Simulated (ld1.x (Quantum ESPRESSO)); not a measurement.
How hard is this H TM potential?

hydrogen (H), norm-conserving Troullier–Martins (Kleinman–Bylander form), made with ld1.x (Quantum ESPRESSO) 7.5 (BLYP, non-relativistic). Core none, reference 1s1. Waves: 1s (bound): rc 0.60 bohr. Local part: the s channel. Core correction: none.

The pseudo-atom Hamiltonian at the reference potential is diagonalised in spherical Bessel functions j_l(qr) that vanish at 20 bohr, with q² up to the cutoff. All-electron valence levels (Ry): 1s -0.4800.

How do the lowest levels (Ry) of each channel move with the cutoff, and are there ghosts?

| cutoff (Ry) | s #1 | p #1 | d #1 | d #2 | f #1 | f #2 | Σ f·Δε (mRy) |
| --- | --- | --- | --- | --- | --- | --- | --- |
| 8 | -0.4127 | 0.0223 | 0.0737 | 0.1787 | 0.1183 | 0.2509 | 67.3 |
| 12 | -0.4361 | 0.0222 | 0.0737 | 0.1787 | 0.1183 | 0.2509 | 43.9 |
| 18 | -0.4536 | 0.0222 | 0.0737 | 0.1787 | 0.1182 | 0.2509 | 26.5 |
| 21 | -0.4583 | 0.0222 | 0.0737 | 0.1787 | 0.1182 | 0.2509 | 21.7 |
| 30 | -0.4666 | 0.0222 | 0.0737 | 0.1787 | 0.1182 | 0.2509 | 13.4 |
| 40 | -0.4725 | 0.0222 | 0.0737 | 0.1787 | 0.1182 | 0.2509 | 7.5 |
| 50 | -0.4754 | 0.0222 | 0.0737 | 0.1787 | 0.1182 | 0.2509 | 4.6 |
| 60 | -0.4770 | 0.0222 | 0.0737 | 0.1787 | 0.1182 | 0.2509 | 3.0 |
| 70 | -0.4781 | 0.0222 | 0.0737 | 0.1787 | 0.1182 | 0.2509 | 2.0 |
| 90 | -0.4792 | 0.0222 | 0.0737 | 0.1787 | 0.1182 | 0.2509 | 0.8 |
| 110 | -0.4797 | 0.0222 | 0.0737 | 0.1787 | 0.1182 | 0.2509 | 0.4 |
| 400 | -0.4800 | 0.0222 | 0.0737 | 0.1787 | 0.1182 | 0.2509 | 0.0 |

Result: no extra level below or beside the all-electron valence levels (s, p, d, f tested); 10 mRy is reached at 40 Ry and 1 mRy at 90 Ry.

Time and hardware: the run behind this took 0.2 s (wall time) on one thread (processor not recorded).
